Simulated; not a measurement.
Values are calculated unless marked as measured or tabulated.
Task: The berkelium ion Bk64+, configuration [Ar] 3d10 4s2 4p3. Code: a radial shooting solver on a logarithmic mesh with Libxc functionals. Model: Dirac Kohn-Sham, BLYP, spin-unpolarised, spherical densities, finite nucleus; open shells fill j = l - 1/2 first; Fermi nuclear charge, rms radius 5.82 fm (estimated from 0.836 A^(1/3) + 0.57 fm). Some entries of the table are withheld. Estimate them.

| orbital | occ. | eigenvalue (hartree) | r(max) (bohr) |
|---|---|---|---|
| 1s1/2 | 2 | -4987.915 | 0.007361 |
| 2s1/2 | 2 | -1068.625 | 0.04468 |
| 2p1/2 | 2 | (1) | 0.03135 |
| 2p3/2 | 4 | (2) | 0.04093 |
| 3s1/2 | 2 | -375.8276 | 0.1255 |
| 3p1/2 | 2 | (3) | 0.1156 |
| 3p3/2 | 4 | (4) | 0.1339 |
| 3d3/2 | 4 | -297.6830 | 0.1022 |
| 3d5/2 | 6 | -288.7333 | 0.1069 |
| 4s1/2 | 2 | -183.5817 | 0.2642 |
| 4p1/2 | 2 | -177.6846 | (5) |
| 4p3/2 | 1 | -162.0932 | (6) |

Result: 
(1) 2p1/2 eigenvalue (hartree): -1039.141
(2) 2p3/2 eigenvalue (hartree): -854.8690
(3) 3p1/2 eigenvalue (hartree): -362.6130
(4) 3p3/2 eigenvalue (hartree): -317.8526
(5) 4p1/2 r(max) (bohr): 0.2579
(6) 4p3/2 r(max) (bohr): 0.2859

Cost: the calculation behind this needed 0.08 s (wall time) on one thread (processor not recorded).
